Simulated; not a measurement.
Valence configurations of Es II (all share [Rn]). All-electron calculation, scalar-relativistic Kohn-Sham, r2SCAN, spin-unpolarised, spherical densities, finite nucleus; meta-GGA in the generalised Kohn-Sham scheme; Fermi nuclear charge, rms radius 5.85 fm (estimated from 0.836 A^(1/3) + 0.57 fm). Program: a radial shooting solver on a logarithmic mesh with Libxc functionals. Energies are relative to 5f11 7s1; eigenvalues in eV.

valence           E (eV)    e(5f)    e(6d)   e(7p)    e(7s)
5f12              -0.387   -6.110        -       -        -
5f11 7s1           0.000  -11.308        -       -   -9.245
5f11 7s0.5 7p0.5   2.113  -12.189        -  -5.468   -9.634
5f10 7s2           4.129  -17.190        -       -  -10.974
5f11 7p1           4.193  -13.026        -  -5.889        -
5f10 6d1 7s1       6.785  -15.795   -7.510       -  -10.126
5f10 7s1 7p1       9.273  -18.899        -  -6.699  -11.740
5f10 6d1 7p1      11.468  -17.459   -8.697  -6.250        -
5f9 7s1 7p2       24.744  -26.786        -  -8.091  -14.018
5f9 6d1 7p2       25.804  -25.093  -12.047  -7.662        -

NIST lists [Rn] 5f11 7s1 as the ground configuration; this level of theory puts 5f12 lower, by 0.387 eV. The energies are those of spherical spin-averaged densities, not of single terms.

Run times: 10 timed runs behind this took 0.15 to 0.19 s of wall time each (median 0.17 s), on one thread (processor not recorded).
